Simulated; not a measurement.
CH4GaNSe (`[NH2][Ga]1[CH2][Se]1`) at its PBE0-D4/def2-TZVP geometry, where that method's forces vanish. The species carries charge 0 and has multiplicity 1.

```xyz
8

N    -1.2591    1.4548   -0.5687
Ga    0.0090    0.2647   -0.1374
C     0.7295   -1.3970    0.5041
Se    2.2363   -0.2447   -0.2981
H    -1.0108    2.3880   -0.8514
H    -2.1762    1.4129   -0.1572
H     0.8802   -1.5634    1.5653
H     0.5910   -2.3153   -0.0566
```

(1) What forces (eV/Å) does PBE-D4/def2-TZVPP give on these atoms? (An estimate is asked.)

## Answers

(1) The calculation gave: 
```
N1  -0.019 -0.069 -0.165
Ga2 -0.055 -0.024  0.079
C3  -0.094 -0.122  0.063
Se4  0.431  0.123 -0.141
H5   0.087  0.322 -0.092
H6  -0.310 -0.018  0.150
H7   0.006 -0.028  0.217
H8  -0.047 -0.184 -0.111
```

Wall-clock times of runs on this molecule (8 atoms): PBE-D4/def2-TZVPP single point, 2 s; PBE0-D4/def2-TZVP vibrational analysis, 2 min. They ran on 4 threads of Arm Neoverse V2. The hosts were shared, and the program was a development build.
